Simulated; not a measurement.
Problem. The mean radii <r> (bohr) of the occupied orbitals of an atom or ion are listed with their occupations. Calculated with a radial shooting solver on a logarithmic mesh with Libxc functionals: Dirac Kohn-Sham, PBEsol, spin-unpolarised, spherical densities, point nucleus.

orbital     occ.      <r>
1s1/2          2  0.01364
2s1/2          2  0.05650
2p1/2          2  0.04577
2p3/2          4  0.05600
3s1/2          2   0.1471
3p1/2          2   0.1383
3p3/2          4   0.1567
3d3/2          4   0.1351
3d5/2          6   0.1405
4s1/2          2   0.3200
4p1/2          2   0.3184
4p3/2          4   0.3550
4d3/2          4   0.3517
4d5/2          6   0.3627
4f5/2          6   0.3521
4f7/2          8   0.3575
5s1/2          2   0.6675
5p1/2          2   0.6948
5p3/2          4   0.7741
5d3/2          4   0.8682
5d5/2          6   0.8965
6s1/2          2    1.474
6p1/2          2    1.651
6p3/2          4    1.894
7s1/2          2    4.046
5f5/2    1.28571    1.478
5f7/2    1.71429    1.535
6d3/2        0.4    3.151
6d5/2        0.6    3.373

Name the element and its charge. Open shells, if any, are shared by 2j + 1.

Solution. Z = 92, uranium, charge 0: U in [Rn] 5f3 6d1 7s2. The 1s radius gives Z: for a bare nucleus <r> = (2 gamma + 1)/(2Z) with gamma = sqrt(1 - (Z/c)^2), 0.01349 bohr for Z = 92, and screening makes it slightly larger (0.01364 here). The occupations add up to 92, and the charge is Z minus that.

Timing: the calculation behind this needed 0.32 s on one thread (processor not recorded).
